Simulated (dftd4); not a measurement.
The dftd4 input:
```
$ dftd4 mol.xyz --func r2scan --charge 0 --json dftd4.json --noedisp --property

# file mol.xyz
9

C      0.60085967     1.81351297     0.01556469
C      0.61610420     0.51445077     0.00328056
C     -0.56525911    -0.35580246    -0.00191456
C     -0.48769899    -1.67890196    -0.01458395
H     -0.11254112     2.60487760     0.02484085
H      1.56076214    -0.02055891    -0.00416798
H     -1.52208225     0.14758648     0.00526689
H      0.45913300    -2.19376719    -0.02184815
H     -1.36930637    -2.29769393    -0.01817201
```

Problem. What does this run give for the dispersion energy, partial charges in atom order?

Solution. 
| Property | Result |
|---|---|
| dispersion energy | -0.81 kcal/mol |
| partial charges in atom order | C1 -0.20, C2 -0.09, C3 -0.11, C4 -0.21, H5 0.13, H6 0.12, H7 0.12, H8 0.12, H9 0.11 |
